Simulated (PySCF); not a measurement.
From one molecule to another.

First species: 1,1-difluorotetramethylcyclopropane, C₇H₁₂F₂.
SMILES with atom numbers: `[CH3:1][C:2]1([CH3:3])[C:4]([CH3:5])([CH3:6])[C:7]1([F:8])[F:9]` (hydrogens: H10, H11, H12 on C1; H13, H14, H15 on C3; H16, H17, H18 on C5; H19, H20, H21 on C6)

Second species: C7H12O2S.
SMILES: `C=C[C@H]1CCCCS1(=O)=O`

Levels: PBE0/pcSseg-1 for HOMO energy, LUMO energy and HOMO–LUMO gap. Geometries: GFN2-xTB. Each species is one conformer at its optimised geometry, gas phase, non-relativistic unless stated. Electronic properties by PySCF.

Values for the first species:

| Quantity | Value |
| --- | --- |
| HOMO energy | -7.52 eV |
| LUMO energy | 1.19 eV |
| HOMO–LUMO gap | 8.71 eV |

Question: Estimate the same properties for the second species, and the change in each.

Answer: 
| property | first | second | second less first |
| --- | --- | --- | --- |
| HOMO energy | -7.52 eV | -7.59 eV | -0.07 eV |
| LUMO energy | 1.19 eV | -0.37 eV | -1.56 eV |
| HOMO–LUMO gap | 8.71 eV | 7.22 eV | -1.49 eV |

Of two timed runs behind this (PBE0/pcSseg-1 NMR shielding; inputs of 21 to 22 atoms), the shorter took 39 s of wall time and the longer 55 s, on one thread (processor not recorded).
